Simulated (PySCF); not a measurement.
These are PySCF 2.14.0 with PBE0-D3(BJ)/def2-TZVP values and carry that method's errors. Isolated molecules, 0 K electronic values unless said otherwise. One relaxed conformer stands for a flexible species; it need not be the lowest. Delta-SCF ions had no search for a lower state. Excitations are Tamm–Dancoff values on a coarser integration grid. The basis has no diffuse functions, so Rydberg states are missing or too high.

Reference species (SMILES): `[SiH](/C)=C\C` (neutral, multiplicity 1).

```yaml
T1 excitation (TDA): 2.62 eV
HOMO: -5.80 eV
vertical ionisation energy (Delta-SCF): 7.71 eV
brightest of the four lowest singlets (TDA): 5.39 eV
```

Changed species: `C=C[SiH2]C` (C–C–Si–C torsion 120°).

**Question.** Give the shifts of the T1 excitation (TDA), HOMO, vertical ionisation energy (Delta-SCF) and brightest of the four lowest singlets (TDA).

**Answer.** the T1 excitation (TDA) increases by 1.62 eV, to 4.24 eV; the HOMO falls by 2.04 eV, to -7.84 eV; the vertical ionisation energy (Delta-SCF) rises by 2.15 eV, to 9.86 eV; the brightest of the four lowest singlets (TDA) rises by 1.90 eV, to 7.29 eV.
